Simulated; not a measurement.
Reaction (cleavage of the Si–Al bond): `C[SiH2][AlH][OH]` + `[SH][GaH2]` → `C[SiH2][S][GaH2]` + `[OH][AlH2]`

Isolated molecules relaxed with PBE0-D4/def2-TZVP; ΔE leaves out vibrations. CBS: MP2 limit from def2 TZ/QZ plus the TZ coupled-cluster correction, frozen cores. This one scheme is used for every species. Functionals use def2-TZVPP. HSE06 is defined as in plane-wave codes. For Ga outer-core shells are correlated without core-valence functions, which leaves a few kJ/mol of doubt a bond. Scalar relativity is left out up to krypton. One conformer a species, not always the lowest.

```
          level  ΔE (kJ/mol)
      revPBE-D4        -57.3
     r2SCANh-D4        -63.1
       HSE06-D4        -57.3
         r2SCAN        -60.8
 MP2/def2-TZVPP        -75.7
CCSD/def2-TZVPP        -61.6
   HF/CBS(def2)        -67.6
 CCSD/CBS(def2)        -65.9
```

(1) What does CCSD(T)/CBS give? (Estimate.)

Largest T1 diagnostic among the species: 0.013.

Answers

(1) The program gave: -66.9 kJ/mol. The listed levels differ from it by 9.6, 3.8, 9.6, 6.1, -8.8, 5.3, -0.7, 1.0 kJ/mol.

At CCSD(T), def2-SVP lies +12.6 kJ/mol from the extrapolated value and def2-TZVPP +4.3 kJ/mol. From PBE to PBE0 (25 % exact exchange), in def2-TZVPP and without D4, ΔE moves by −5.7 kJ/mol.

CCSD(T)/CBS has its own doubt, a few kJ/mol and more with outer-core shells, so smaller differences from it don't rank the levels.

Wall-clock times of runs on species here (5 to 11 atoms): revPBE-D4/def2-TZVPP single point (4 runs), 0.5 to 3.4 s each on 2 threads; PBE0-D4/def2-TZVP vibrational analysis (4 runs), 22 s to 2.4 min each on 2 threads, plus one NVIDIA H100 GPU for one of the runs. They ran on AMD EPYC 7R13 or Intel Xeon Platinum 8488C (where recorded). Some hosts and some GPUs were shared, so the times are rough. The program was a development build.
